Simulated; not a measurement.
A set of 12 reactions (isomerisation), with CCSD(T)/CBS values in kJ/mol:

| reaction | ΔE |
| --- | --- |
| `C=CCS[SiH3]` → `C=CSC[SiH3]` | 68.1 |
| `C[CH2][AlH][CH2]N` → `C[CH]([AlH2])CN` | 23.4 |
| `O=C1CC1` → `C#COC` | 90.7 |
| `BC(C)C=N` → `CN1CBC1` | 55.2 |
| `F/C=C\C=C(F)F` → `CC#CC(F)(F)F` | 4.3 |
| `CC1COC(=O)O1` → `CC(=O)OC(C)=O` | -11.9 |
| `C/C([SiH3])=C\F` → `C/C=C(\F)[SiH3]` | 7.5 |
| `C[Se]B1CO1` → `C=CB(O)[SeH]` | -127.9 |
| `[CH3][GaH][Se]C` → `[CH3][Ga]([CH3])[SeH]` | -49.4 |
| `BC(C)C=N` → `CC1(C)BN1` | -60.7 |
| `CO[SiH2]O[SiH](O)O` → `CO[Si](O)(O)O[SiH3]` | -2.5 |
| `[NH2][Al]1[CH2]C[O]1` → `C[O][Al]1[CH2][NH]1` | 184.5 |

Isolated molecules relaxed with PBE0-D4/def2-TZVP; ΔE leaves out vibrations. CCSD(T)/CBS adds triple-zeta CCSD(T) − MP2 to the extrapolated MP2 energy (def2 sets, frozen cores). This one scheme is used for every species. Double bonds are as drawn, so ΔE can hold a change between cis and trans. DFT in def2-TZVPP. B3LYP here is the variant with VWN-RPA as its local correlation; programs differ in this. For Ga, Se outer-core shells are correlated without core-valence functions, which leaves a few kJ/mol of doubt a bond. Scalar relativity is left out up to krypton. Each species was taken in one conformer, which may not be the lowest.

Question: Give the mean, mean absolute and largest difference (level minus CCSD(T)/CBS, kJ/mol) for: PBE-D4, PBE0-D4, ωB97X-V, ωB97M-V, B2PLYP, PBE, r2SCAN, B3LYP, HF/def2-TZVPP, MP2/def2-TZVPP, SCS-MP2/def2-TZVPP, CCSD/def2-TZVPP, HF/CBS(def2), CCSD/CBS(def2). (Estimate.)

Answer: The calculation gave: 
```csv
level,mean,mean absolute,largest
PBE-D4,3.4,10.6,25.6
PBE0-D4,3.3,9.5,26.3
ωB97X-V,2.6,6.2,20.8
ωB97M-V,1.0,3.9,11.1
B2PLYP,-0.1,3.5,-12.3
PBE,3.2,11.1,25.1
r2SCAN,2.6,7.2,21.7
B3LYP,0.4,6.3,-16.3
HF/def2-TZVPP,-0.8,10.6,33.0
MP2/def2-TZVPP,-0.5,4.3,-15.1
SCS-MP2/def2-TZVPP,-0.2,3.9,-12.9
CCSD/def2-TZVPP,0.4,2.1,7.4
HF/CBS(def2),-0.8,10.6,32.6
CCSD/CBS(def2),-0.3,1.4,-2.8
```

The largest T1 diagnostic in the set is 0.015, for `CC(=O)OC(C)=O` (customary mark 0.02).

CCSD(T)/CBS is a level of theory with its own doubt, and the functionals carry their triple-zeta basis error, so these figures describe this set and don't rank the functionals.

Wall-clock times of runs on species here (8 to 15 atoms): PBE-D4/def2-TZVPP single point (23 runs), 1.1 to 13 s each on 2 to 4 threads, plus one NVIDIA H100 GPU for 4 of the runs; wB97X-V/def2-TZVPP single point (23 runs), 3.2 to 13 s each on 2 to 4 threads, plus one NVIDIA H100 GPU for 4 of the runs; PBE0-D4/def2-TZVP relaxation (23 runs), 8 s to 2.6 min each on 2 to 4 threads, plus one NVIDIA H100 GPU for 4 of the runs; PBE0-D4/def2-TZVP vibrational analysis (11 runs), 39 s to 4.6 min each on 2 to 4 threads, plus one NVIDIA H100 GPU for 2 of the runs. They ran on various AMD EPYC, Arm Neoverse and Intel Xeon processors (where recorded). Some hosts and some GPUs were shared, and the program was a development build.
